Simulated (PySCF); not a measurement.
Species: dimethylzinc, C₂H₆Zn (singlet state).
Numbering: `[CH3:1][Zn:2][CH3:3]` (hydrogens: H4, H5, H6 on C1; H7, H8, H9 on C3)

Cartesian coordinates in Å at the PBE0-D3(BJ)/def2-SVP level; atoms count from 1:
```
atom  x, y, z in Å
C1     1.952   -0.047    0.067
Zn2    0.007   -0.015    0.039
C3    -1.939    0.039    0.019
H4     2.363   -0.689   -0.730
H5     2.368    0.965   -0.075
H6     2.337   -0.428    1.027
H7    -2.371   -0.594    0.811
H8    -2.349   -0.313   -0.942
H9    -2.311    1.065    0.178
```

All values: PBE0/pcSseg-1 (PySCF, non-relativistic), on one gas-phase PBE0-D3(BJ)/def2-SVP geometry that isn't relaxed in the solvent. The solvent is an IEF-PCM continuum (cavity from Bondi-type radii × 1.2). The model holds no explicit solvent molecules, cavitation or dispersion.

```
run  E − E(gas) (kJ/mol)  HOMO (eV)  HOMO–LUMO gap (eV)  dipole (D)
gas                 0.00      -7.17                7.69        0.01
  P               -21.52      -6.87                7.75        0.01
  Q               -26.89      -6.81                7.77        0.02
```

Question: The runs were made in tetrahydrofuran and water. Which run belongs to which solvent?

Answer: P = tetrahydrofuran, Q = water. The dielectric constants are 7.426 (tetrahydrofuran), 78.36 (water), and the energy falls further as ε rises. In this model the ground state sees the solvent through ε alone.

Question: How constant is the ratio of the lowering to (ε − 1)/(2ε + 1)?

Answer: 
| solvent | (ε − 1)/(2ε + 1) | E − E(gas) (kJ/mol) | ratio (kJ/mol) | polarisation term (kJ/mol) |
| --- | --- | --- | --- | --- |
| tetrahydrofuran | 0.405 | -21.52 | -53.1 | -24.79 |
| water | 0.490 | -26.89 | -54.8 | -32.15 |

The ratio changes by +3.3 % in size from tetrahydrofuran to water. The polarisation term is half the interaction of the solute with the induced surface charges.

The run took 5.2 s of wall time on one thread, Arm Neoverse V1 (aarch64), shared host with 32 logical CPUs at a one-minute load of 14, and the process peaked at 0.66 GiB of memory. This is the whole shielding run at PBE0/pcSseg-1 in water, SCF included.
